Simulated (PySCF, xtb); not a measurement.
Ga(H)3(OH2) (GaH5O), SMILES O.[GaH3] (of its parts, which are bonded in the computed structure), neutral, multiplicity 1.

GFN2-xTB run with xtb at its own geometry gives an orbital gap of 6.81 eV and a dipole moment of 5.70 D.

The structure is a stationary point at B3LYP-D3(BJ)/def2-TZVP.

Question: What does HF/def2-TZVPD (PySCF) give? (The exact figures need the calculation; the answer reports its results.)

Answer: gap 11.94 eV (levels -10.87 and 1.07 eV), dipole 3.74 D.
